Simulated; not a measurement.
Results of a calculation; reference values are marked as such.
Species: Pb I. Configuration: [Xe] 4f14 5d10 6s1.75 6p2 7s0.25 (fractional occupations, a model configuration). Code: a radial shooting solver on a logarithmic mesh with Libxc functionals. Model: scalar-relativistic Kohn-Sham, Wu-Cohen GGA, spin-polarised, spherical densities, finite nucleus; open shells are filled with parallel spins first (spin-orbit coupling, left out, can overturn this in heavy ions); Fermi nuclear charge, rms radius 5.5012 fm.

Unscreened Slater integrals over Kohn-Sham orbitals (cm^-1). They are taken over the spin-up orbitals.

integral    value
F0(7s,7s)   25395
F0(7s,6p)   32168
G1(7s,6p)  3847.3
F0(7s,6s)   33118
G0(7s,6s)  1190.6
F0(7s,5d)   34150
G2(7s,5d)  1092.0
F0(6p,6p)   62080
F2(6p,6p)   32958
F0(6p,6s)   70830
G1(6p,6s)   41414
F0(6p,5d)   78105
F2(6p,5d)   22361
G1(6p,5d)  8975.3
G3(6p,5d)  7286.7
F0(6s,6s)   86113
F0(6s,5d)  102770
G2(6s,5d)   21777
F0(5d,5d)  151680
F2(5d,5d)   78697
F4(5d,5d)   52322

Derived for the open shells (J is the average intra-shell exchange parameter used in DFT+U). 6p: J = F2/5 = 6592 cm^-1.

Run time: the calculation behind this took 0.28 s (wall time) on one thread (processor not recorded).
